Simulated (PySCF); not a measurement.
Field gradients from PBE0/pcSseg-1 densities (PySCF, non-relativistic) at GFN2-xTB geometries, isolated species, one conformer each; χzz is the principal value of largest magnitude, with Q(14N) = 0.02044 b, Q(17O) = −0.0256 b. GFN2-xTB bond lengths can be off by several hundredths of an ångström, more for odd bonds, and the gradients follow them. The small basis limits the accuracy of the gradients.

(1) These 14N couplings (χzz in MHz, η) are listed in rising order: (-6.505, 0.23); (-5.982, 0.49); (-5.704, 0.40); (-5.086, 0.33); (-4.274, 0.03); (-1.204, 0.47). Assign them to: the pyridine-type nitrogen of `CC[P@H+](C)c1cccnc1`; N4 (pyridine-type nitrogen) in `[H]/[N:1]=[CH:2]/[c:3]1[n:4][c:5]([F:6])[n:7][o:8]1`; N4 (pyridine-type nitrogen) in `[F:1][c:2]1[n:3][n:4][o:5][n:6]1`; the silicon-bound nitrogen of `C/C=C\[Si@@H](NC)C(Cl)Cl`; the three-coordinate ring nitrogen of `CC(C)C[n+]1ccoc1`; N4 (pyridine-type nitrogen) in `[CH3:1][c:2]1[n:3][n:4][cH:5][cH:6][c:7]1[C:8]([F:9])([F:10])[F:11]`.

(2) These 17O couplings (χzz in MHz, η) are listed in rising order: (-11.79, 0.21); (-10.83, 0.09); (-8.625, 0.11); (-8.119, 0.33); (9.616, 0.12). Assign them to: the ring oxygen of `[H]/N=C/c1nc(F)no1`; the ring oxygen of `Fc1nnon1`; the furan-type oxygen of `C[NH+](C)Cc1ccco1`; O4 (ester carbonyl oxygen) in `[CH3:1][O:2][C:3](=[O:4])[c:5]1[cH:6][n:7][nH:8][n:9]1`; the ring oxygen of `CC(C)C[n+]1ccoc1`.

Answers

(1) -6.505 MHz, η 0.23: N4 (pyridine-type nitrogen) in `[CH3:1][c:2]1[n:3][n:4][cH:5][cH:6][c:7]1[C:8]([F:9])([F:10])[F:11]`; -5.982 MHz, η 0.49: N4 (pyridine-type nitrogen) in `[F:1][c:2]1[n:3][n:4][o:5][n:6]1`; -5.704 MHz, η 0.40: the pyridine-type nitrogen of `CC[P@H+](C)c1cccnc1`; -5.086 MHz, η 0.33: the silicon-bound nitrogen of `C/C=C\[Si@@H](NC)C(Cl)Cl`; -4.274 MHz, η 0.03: N4 (pyridine-type nitrogen) in `[H]/[N:1]=[CH:2]/[c:3]1[n:4][c:5]([F:6])[n:7][o:8]1`; -1.204 MHz, η 0.47: the three-coordinate ring nitrogen of `CC(C)C[n+]1ccoc1`.

(2) -11.79 MHz, η 0.21: the ring oxygen of `Fc1nnon1`; -10.83 MHz, η 0.09: the ring oxygen of `[H]/N=C/c1nc(F)no1`; -8.625 MHz, η 0.11: the furan-type oxygen of `C[NH+](C)Cc1ccco1`; -8.119 MHz, η 0.33: the ring oxygen of `CC(C)C[n+]1ccoc1`; 9.616 MHz, η 0.12: O4 (ester carbonyl oxygen) in `[CH3:1][O:2][C:3](=[O:4])[c:5]1[cH:6][n:7][nH:8][n:9]1`.

All sites together:

| nucleus | site | Vzz (au) | η | χzz (MHz) |
| --- | --- | --- | --- | --- |
| 14N | the pyridine-type nitrogen of CC[P@H+](C)c1cccnc1 | -1.188 | 0.40 | -5.704 |
| 14N | N4 (pyridine-type nitrogen) in [H]/[N:1]=[CH:2]/[c:3]1[n:4][c:5]([F:6])[n:7][o:8]1 | -0.890 | 0.03 | -4.274 |
| 14N | N4 (pyridine-type nitrogen) in [F:1][c:2]1[n:3][n:4][o:5][n:6]1 | -1.246 | 0.49 | -5.982 |
| 14N | the silicon-bound nitrogen of C/C=C\[Si@@H](NC)C(Cl)Cl | -1.059 | 0.33 | -5.086 |
| 14N | the three-coordinate ring nitrogen of CC(C)C[n+]1ccoc1 | -0.251 | 0.47 | -1.204 |
| 14N | N4 (pyridine-type nitrogen) in [CH3:1][c:2]1[n:3][n:4][cH:5][cH:6][c:7]1[C:8]([F:9])([F:10])[F:11] | -1.354 | 0.23 | -6.505 |
| 17O | the ring oxygen of [H]/N=C/c1nc(F)no1 | 1.801 | 0.09 | -10.83 |
| 17O | the ring oxygen of Fc1nnon1 | 1.960 | 0.21 | -11.79 |
| 17O | the furan-type oxygen of C[NH+](C)Cc1ccco1 | 1.434 | 0.11 | -8.625 |
| 17O | O4 (ester carbonyl oxygen) in [CH3:1][O:2][C:3](=[O:4])[c:5]1[cH:6][n:7][nH:8][n:9]1 | -1.599 | 0.12 | 9.616 |
| 17O | the ring oxygen of CC(C)C[n+]1ccoc1 | 1.350 | 0.33 | -8.119 |

Run times: 8 timed runs behind this (PBE0/pcSseg-1 NMR shielding; inputs of 6 to 23 atoms) took 9.7 to 94 s of wall time each (median 37 s), on one thread of various AMD EPYC and Arm Neoverse processors (where recorded). Some hosts were shared with other jobs, which can slow a run.
